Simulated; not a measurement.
Reactions of `O[SiH](O)[AlH2]`.

Calculated with an electronic-structure code (gas phase, PBE0-D4/def2-TZVP geometries, no zero-point term in ΔE). CCSD(T)/CBS adds triple-zeta CCSD(T) − MP2 to the extrapolated MP2 energy (def2 sets, frozen cores). This one scheme is used for every species. Double bonds are as drawn, so ΔE can hold a change between cis and trans. For Se outer-core shells are correlated without core-valence functions, which leaves a few kJ/mol of doubt a bond. Scalar relativity is left out up to krypton. Each species was taken in one conformer, which may not be the lowest. Close contacts that the SMILES don't draw, and that count in the energies: S···Si 2.59 Å in `C1[SiH2]CS1`; S···Al 2.51 Å in `[AlH2][SiH]1CSC1`.

```tsv
reaction	CCSD(T)/CBS(def2) (kJ/mol)
`O[SiH](O)[AlH2]` + CH₃OH → `CO[SiH](O)O` + `[AlH3]`	-145
`O[SiH](O)[AlH2]` + `C1[SiH2]CS1` → `[AlH2][SiH]1CSC1` + `O[SiH2]O`	-69
`O[SiH](O)[AlH2]` + H₂Se → `[AlH2][SeH]` + `O[SiH2]O`	-157
`O[SiH](O)[AlH2]` + `CCF` → `O[SiH]([AlH2])CF` + CH₃OH	194
`O[SiH](O)[AlH2]` + `C/C=C/N` → `C/C=C\[NH][AlH2]` + `O[SiH2]O`	?
`O[SiH](O)[AlH2]` + `C=CC(=C)CF` → `O[SiH]([AlH2])CF` + `C=CC(=C)O`	154
`O[SiH](O)[AlH2]` + `NCF` → `FC[NH][AlH2]` + `O[SiH2]O`	-121
`O[SiH](O)[AlH2]` + `CC(C)CCCl` → `O[SiH](O)CCl` + `CC(C)[CH2][AlH2]`	-44
`O[SiH](O)[AlH2]` + `[OH][AlH][SiH3]` → `[OH][AlH][AlH2]` + `O[SiH](O)[SiH3]`	?
`O[SiH](O)[AlH2]` + `CC[SiH3]` → `O[SiH2][AlH2]` + `CC[SiH2]O`	?
```

(1) Fill in the missing values. (Estimate.)

Largest T1 diagnostic: 0.014, for `[OH][AlH][SiH3]`.

Results:

(1) The program gave: `O[SiH](O)[AlH2]` + `C/C=C/N` → `C/C=C\[NH][AlH2]` + `O[SiH2]O`: -133.8 kJ/mol; `O[SiH](O)[AlH2]` + `[OH][AlH][SiH3]` → `[OH][AlH][AlH2]` + `O[SiH](O)[SiH3]`: -11.8 kJ/mol; `O[SiH](O)[AlH2]` + `CC[SiH3]` → `O[SiH2][AlH2]` + `CC[SiH2]O`: +6.7 kJ/mol.

Wall times of runs on species here (3 to 17 atoms): PBE0-D4/def2-TZVP relaxation (26 runs), 1.1 s to 2.6 min each on 2 to 4 threads, plus one NVIDIA H100 GPU for 3 of the runs; PBE0-D4/def2-TZVP vibrational analysis (20 runs), 4.5 s to 8.3 min each on 2 to 4 threads, plus one NVIDIA H100 GPU for one of the runs. They ran on various AMD EPYC, Arm Neoverse and Intel Xeon processors (where recorded). Some hosts and some GPUs were shared with other jobs. The program was a development build.
